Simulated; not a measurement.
Species: Pa. Configuration: [Hg] 5f2 6p(1/2: 2, 3/2: 4) 6d1 7s2 (the NIST ground configuration). Method: Dirac Kohn-Sham, PBEsol, spin-unpolarised, spherical densities, finite nucleus; open shells fill j = l - 1/2 first; Fermi nuclear charge, rms radius 5.6995 fm; computed with a radial shooting solver on a logarithmic mesh with Libxc functionals.

Normalised radial functions P(r) = r R(r) (large component), r in bohr:

```
   r/bohr * 5d5/2, o 6d3/2 (the largest magnitude, 1.07, reaches the edge; | marks zero, & curves that meet)
0.0007585                             &
 0.001226                             &
 0.001981                             &
 0.003201                             &
 0.005173                             &
 0.008428                             &
  0.01362                             &
  0.02201                             o *
  0.03557                             |o  *
  0.05749                             | o      *
   0.0929                             |  o        *
   0.1501                             o  *
   0.2426              *          o   |
   0.3921                      *     o|
   0.6337                             |     o                 *
    1.024                             |o                         *
    1.668                  o          |       *
    2.696              o              |*
    4.357                   o         *
    7.041                          o  *
    11.38                             &
```

5d5/2: eigenvalue -89.255 eV, 2 radial nodes at r = 0.161, 0.441 bohr, <r> = 0.920 bohr, 90 % of the charge inside 1.34 bohr. 6d3/2: eigenvalue -2.577 eV, 3 radial nodes at r = 0.154, 0.416, 1.08 bohr, <r> = 3.24 bohr, 90 % of the charge inside 5.11 bohr.

The run behind this needed 0.19 s of wall time on one thread (processor not recorded).
